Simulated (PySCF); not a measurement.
# A survey of $^{29}$Si NMR shifts

In vacuum, one conformer, equivalent nuclei averaged, non-relativistic Hamiltonian. GFN2-xTB structure; shieldings: GIAO PBE0/pcSseg-1; PySCF.

Shieldings were converted by a linear fit to measured shifts: $^{29}$Si: δ = 279.94 − 0.822σ (rms 8.9 ppm, 72 shifts, 25.8 ppm with the 6 outliers that the fit left out vs TMS, solution or neat liquid). Occasional misses reach two or three times the rms, and more in compound classes unlike the fitted ones.

Problem. Give the $^{29}$Si shifts of `C=C/C=C\C=C/O[SiH3]`, `C[Si@H]([SiH2]CCl)c1ccco1`, `Cc1ncnnc1[SiH2]O[SiH3]`, `C[SiH2]C#C[Si@@H]1OCC[C@H]1Cl`, `CCO[Si@@H]1C[C@H](C)[SiH2]O1`.

Solution. 
```json
{"compound": "C=C/C=C\\C=C/O[SiH3]", "environment": "silicon bonded to O, 3 H", "δ (ppm)": "-36.6"}
{"compound": "[CH3:1][Si@H:2]([SiH2:3][CH2:4][Cl:5])[c:6]1[cH:7][cH:8][cH:9][o:10]1", "environment": "Si2: silicon bonded to 2 C, Si, H", "δ (ppm)": "-51.3"}
{"compound": "[CH3:1][Si@H:2]([SiH2:3][CH2:4][Cl:5])[c:6]1[cH:7][cH:8][cH:9][o:10]1", "environment": "Si3: silicon bonded to C, Si, 2 H", "δ (ppm)": "-66.6"}
{"compound": "[CH3:1][c:2]1[n:3][cH:4][n:5][n:6][c:7]1[SiH2:8][O:9][SiH3:10]", "environment": "Si10: silicon bonded to O, 3 H", "δ (ppm)": "-36.8"}
{"compound": "[CH3:1][c:2]1[n:3][cH:4][n:5][n:6][c:7]1[SiH2:8][O:9][SiH3:10]", "environment": "Si8: silicon bonded to C, O, 2 H", "δ (ppm)": "-42.9"}
{"compound": "[CH3:1][SiH2:2][C:3]#[C:4][Si@@H:5]1[O:6][CH2:7][CH2:8][C@H:9]1[Cl:10]", "environment": "Si5: silicon bonded to 2 C, O, H, in a 5-membered ring", "δ (ppm)": "-20.2"}
{"compound": "[CH3:1][SiH2:2][C:3]#[C:4][Si@@H:5]1[O:6][CH2:7][CH2:8][C@H:9]1[Cl:10]", "environment": "Si2: silicon bonded to 2 C, 2 H", "δ (ppm)": "-63.7"}
{"compound": "[CH3:1][CH2:2][O:3][Si@@H:4]1[CH2:5][C@H:6]([CH3:7])[SiH2:8][O:9]1", "environment": "Si8: silicon bonded to C, O, 2 H, in a 5-membered ring", "δ (ppm)": "-11.3"}
{"compound": "[CH3:1][CH2:2][O:3][Si@@H:4]1[CH2:5][C@H:6]([CH3:7])[SiH2:8][O:9]1", "environment": "Si4: silicon bonded to C, 2 O, H, in a 5-membered ring", "δ (ppm)": "-16.2"}
```

Problem. Order these by $^{29}$Si shift, lowest first.
A. C#C[C@H]1CCO[SiH2]CNC1
B. C=C/C=C\C=C/O[SiH3]
C. CC(C)(C)O[SiH2]/C=C\C#N

Solution. C (-47.2 ppm, silicon bonded to C, O, 2 H), B (-36.6 ppm, silicon bonded to O, 3 H), A (-25.2 ppm, silicon bonded to C, O, 2 H, in a 8-membered ring).

Time and hardware: 8 timed runs behind this (PBE0/pcSseg-1 NMR shielding; inputs of 18 to 23 atoms) took 52 s to 3 min of wall time each (median 84 s), on one thread of various AMD EPYC, Arm Neoverse and Intel Xeon processors. The hosts were shared, so the times are rough.
